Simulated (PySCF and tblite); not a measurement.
Results of a calculation; reference values are marked as such.
Rotation: stationary points, barriers and rates

System: C5H4OS, numbered as in [O:1]=[CH:2][c:3]1[cH:4][cH:5][s:6][cH:7]1.

Motion: rotation about the C3–C2 bond (torsion C4–C3–C2–O1 from 180° to 360°, rising). Level: PBE0/pcSseg-1 + D3(BJ) on GFN2-xTB stationary points, with GFN2-xTB thermal terms. Rates follow Eyring's equation with the number of equivalent paths and no tunnelling. (PySCF 2.14 with density fitting, tblite 0.8.)

```csv
point,symmetry,E(GFN2) kcal/mol,E(DFT) kcal/mol,ZPE change kcal/mol,lowest mode cm⁻¹,dipole D
start,Cs,0.0,0.0,0.00,116,3.25
saddle,C1,6.6,9.2,-0.43,155i,2.51
end,Cs,0.3,-0.8,-0.02,106,3.03
```

* Electronic barrier: 9.2 kcal/mol
* Barrier with zero-point energy: 8.8 kcal/mol
* ΔH‡ (298 K): 8.5 kcal/mol
* ΔS‡ (298 K, symmetry apart): -2.3 cal/(mol K)
* Paths: 2 equivalent paths
* End point: a different minimum
* Mean lifetime of the start against this motion at 298 K: 410 ns
* Cost: 41 s on 1 thread of Intel Xeon 6975P-C (shared host) (rough), peak memory 0.72 GiB, launched as `OMP_NUM_THREADS=1 python ens_run.py task.json out`

| T/K | ΔG‡ kcal/mol | k s⁻¹ | ΔG kcal/mol | k back s⁻¹ |
| --- | --- | --- | --- | --- |
| 150 | 8.9 | 0.65 | -0.8 | 0.038 |
| 200 | 9.0 | 1290 | -0.8 | 157 |
| 250 | 9.1 | 1.2×10⁵ | -0.8 | 2.4×10⁴ |
| 298 | 9.2 | 2.4×10⁶ | -0.8 | 6.1×10⁵ |
| 350 | 9.3 | 2.4×10⁷ | -0.8 | 7.4×10⁶ |
| 400 | 9.4 | 1.2×10⁸ | -0.8 | 4.5×10⁷ |
| 500 | 9.6 | 1.3×10⁹ | -0.8 | 5.8×10⁸ |

ΔG and ΔG‡ leave out symmetry numbers and mirror images; rates count paths: 2 out, 2 back.
